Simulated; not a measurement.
Species: Pt III. Configuration: [Xe] 4f14 5d8. Method: Dirac Kohn-Sham, Wu-Cohen GGA, spin-unpolarised, spherical densities, finite nucleus; open shells are shared between the two j in proportion to 2j + 1; Fermi nuclear charge, rms radius 5.427 fm; computed with a radial shooting solver on a logarithmic mesh with Libxc functionals.

Normalised radial functions P(r) = r R(r) (large component), r in bohr:

```
   r/bohr * 4f7/2, o 5p3/2, + 5d5/2 (the largest magnitude, 1.42, reaches the edge; | marks zero, & curves that meet)
 0.001319                             &
 0.001745                             &
 0.002328                             &
 0.003105                             &
 0.004141                             &
 0.005524                             &o
 0.007367                             &o
 0.009748                             &o
    0.013                             & o
  0.01734                             &  o
  0.02313                             &   o
  0.03085                             *+   o
  0.04114                             * +  o
  0.05487                             |* +o
   0.0726                             |o* +
  0.09684                         o   |   *+
   0.1292                      o      |    +  *
   0.1723                       o     | +          *
   0.2298                          +  |o                  *
   0.3064                      +      |         o              *
   0.4055                      +      |         o                *
   0.5408                           + o                       *
   0.7213               o             |      +         *
    0.962        o                    |         *   +
    1.283           o                 |   *            +
    1.711                   o         | *           +
    2.264                         o   *         +
     3.02                            o*    +
    4.028                             & +
    5.372                             &
```

4f7/2: eigenvalue -89.423 eV, 0 radial nodes, <r> = 0.520 bohr, 90 % of the charge inside 0.839 bohr. 5p3/2: eigenvalue -72.759 eV, 3 radial nodes at r = 0.0764, 0.219, 0.538 bohr, <r> = 1.13 bohr, 90 % of the charge inside 1.64 bohr. 5d5/2: eigenvalue -25.317 eV, 2 radial nodes at r = 0.198, 0.579 bohr, <r> = 1.58 bohr, 90 % of the charge inside 2.43 bohr.

Timing: the run behind this took 0.21 s of wall time on one thread (processor not recorded).
